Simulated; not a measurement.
Ionisation ladder of berkelium, from Bk to Bk6+. Each ion is in the ground configuration listed by NIST, and IE = E(next ion) - E(this ion). All-electron calculation, non-relativistic Kohn-Sham, LDA (Slater exchange, Perdew-Wang correlation), spin-polarised, spherical densities, point nucleus; open shells are filled with parallel spins first (spin-orbit coupling, left out, can overturn this in heavy ions); relativity is left out, which matters for an element this heavy. Program: a radial shooting solver on a logarithmic mesh with Libxc functionals.

\begin{tabular}{lrrrrrrrrr}
species & configuration & E (hartree) & IE, Delta-SCF (eV) & -e(HOMO) (eV) & HOMO & <r> HOMO (bohr) & IE, NIST (eV) & kind & error (eV) \\ \hline
Bk & [Rn] 5f9 7s2 & -29094.0199 & 5.382 & 3.336 & 7s down & 4.69 & 6.198 & exp. & -0.816 \\
Bk+ & [Rn] 5f9 7s1 & -29093.8221 & 10.558 & 8.255 & 7s up & 4.16 & 11.9 & semi-emp. & -1.342 \\
Bk2+ & [Rn] 5f9 & -29093.4342 & 29.786 & 22.408 & 5f down & 1.13 & 21.6 & semi-emp. & +8.186 \\
Bk3+ & [Rn] 5f8 & -29092.3396 & 45.434 & 37.397 & 5f down & 1.09 & 36.0 & semi-emp. & +9.434 \\
Bk4+ & [Rn] 5f7 & -29090.6699 & 66.870 & 58.043 & 5f up & 1.03 & 56 & theory & +10.870 \\
Bk5+ & [Rn] 5f6 & -29088.2125 & 85.199 & 74.780 & 6p down & 1.62 & 70 & theory & +15.099 \\
Bk6+ & [Rn] 5f5 & -29085.0815 & 104.47 & 90.178 & 6p down & 1.57 & 90 & theory & +14.5 \\
\end{tabular}

Reference values: NIST Atomic Spectra Database (exp. = measured, semi-emp. = semi-empirical, theory = theoretical value adopted there). Errors are taken from the NIST values before rounding. The ionisation energy per charge of the ion left behind rises most, in proportion, at Bk2+ ([Rn] 5f9), from 5.279 to 9.929 eV. Against the entries that are not theoretical the mean signed error is +9.9 % and the largest +37.9 %. Relativity is left out here, which matters for elements this heavy. Open shells are spherical and high-spin; term and fine-structure splittings are not resolved.

Run times: 8 timed runs behind this took 0.23 to 2.7 s of wall time each (median 0.24 s), on one thread (processor not recorded).
